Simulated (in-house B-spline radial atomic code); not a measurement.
RPA and G0W0 on LC-wPBE: Rn VII (Rn6+)

Configuration [Xe] 4f14 5d10 6s2, mean-field start LC-wPBE. Computed with a B-spline radial code for spherical atoms: all electrons, scalar-relativistic (spin-free one-electron X2C), finite nucleus, each spin shell either full or empty, empty states to l = 9 with an (l + 1/2)⁻⁴ tail; G0W0 by contour deformation at full frequency.

Without the two-electron picture change, the correlation of inner shells comes somewhat too large for so heavy an element.

Command:
```bash
python run_gw.py task.json out
```
Settings (radii: box in bohr, nucleus in fm):
```
Z                        86
electrons                80
configuration            [Xe] 4f14 5d10 6s2
hamiltonian              x2c
method                   lc_wpbe
lmax                     9
rms_radius               5.6915
spin_polarised           False
box_radius               9.29
intervals                66
ion_configuration        [Xe] 4f14 5d10 6s1
```

Cost of the run: 14 s on 1 thread of Arm Neoverse V2 (shared host).

Energies (hartree):

```csv
term,value
mean-field total,-23554.74410
Hartree-Fock functional on these orbitals,-23548.46306
direct second order,-8.1491
second-order exchange,2.0102
SOSEX correction,1.9085
```

(1) What is the RPA correlation energy, and what remains with SOSEX?

Quasi-particle levels (eV):

| level | occupied | mean field | Σx - vxc | Σc | QP weight | G0W0 |
| --- | --- | --- | --- | --- | --- | --- |
| 6s | yes | -89.21 | 0.59 | ? | ? | ? |
| 5d | yes | -120.64 | -5.21 | -0.17 | 0.964 | -126.01 |
| 6p | no | -62.17 | 2.33 | -1.57 | 0.978 | -61.42 |

G0W0 = mean field + (Σx - vxc) + Σc, with Σc (partial-wave tail included) taken at the quasi-particle energy. Only the outer levels were computed. Levels of low weight are left out.

(2) Where does G0W0 put 6s?

(3) What does it cost to remove one electron (to [Xe] 4f14 5d10 6s1) by differences of total energies, each species on its own start (correlation terms add to the Hartree-Fock functional)?

Results:

(1) RPA gives -7.264 hartree (-2.47 eV per electron); RPA + SOSEX gives -5.3555, and the second-order doubles -6.1389 hartree (no singles). SOSEX takes back 26 % of the RPA value.

(2) At -91.21 eV, with Σc = -2.59 eV and a quasi-particle weight of 0.976. The tabulated removal energy is 88 ± 2 eV (NIST, tabulated theory); the calculation leaves out spin-orbit coupling, Breit and QED terms, and what these don't explain is the method's own error.

(3) LC-wPBE 90.80 eV, Hartree-Fock functional 88.27 eV, + RPA 90.94 eV, + RPA + SOSEX 90.40 eV, + second order 91.68 eV. Tabulated: 88 ± 2 eV (NIST, tabulated theory); the calculation leaves out spin-orbit coupling, Breit and QED terms, and what these don't explain is the method's own error.
